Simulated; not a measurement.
The numbers below are computed, except where a source is named.
Problem. The mean radii <r> (bohr) of the occupied orbitals of an atom or ion are listed with their occupations. Level of theory: scalar-relativistic Kohn-Sham, BLYP, spin-polarised, spherical densities, finite nucleus; Fermi nuclear charge, rms radius of each element as measured or else 0.836 A^(1/3) + 0.57 fm (a radial shooting solver on a logarithmic mesh with Libxc functionals).

orbital  occ.      <r>
1s up       1  0.01388
1s down     1  0.01388
2s up       1  0.05827
2s down     1  0.05827
2p up       3  0.05412
2p down     3  0.05411
3s up       1   0.1502
3s down     1   0.1502
3p up       3   0.1542
3p down     3   0.1542
3d up       5   0.1401
3d down     5   0.1401
4s up       1   0.3251
4s down     1   0.3251
4p up       3   0.3492
4p down     3   0.3492
4d up       5   0.3618
4d down     5   0.3616
4f up       7   0.3570
4f down     7   0.3565
5s up       1   0.6578
5s down     1   0.6562
5p up       3   0.7226
5p down     3   0.7215
5d up       3   0.8003

Name the element and its charge. Open shells, if any, are filled with parallel spins first.

Solution. Z = 91, protactinium, charge +20: Pa20+ in [Xe] 4f14 5d3. The 1s radius gives Z: for a bare nucleus <r> = (2 gamma + 1)/(2Z) with gamma = sqrt(1 - (Z/c)^2), 0.01371 bohr for Z = 91, and screening makes it slightly larger (0.01388 here). The occupations add up to 71, and the charge is Z minus that.

The calculation behind this took 0.25 s (wall time) on one thread (processor not recorded).
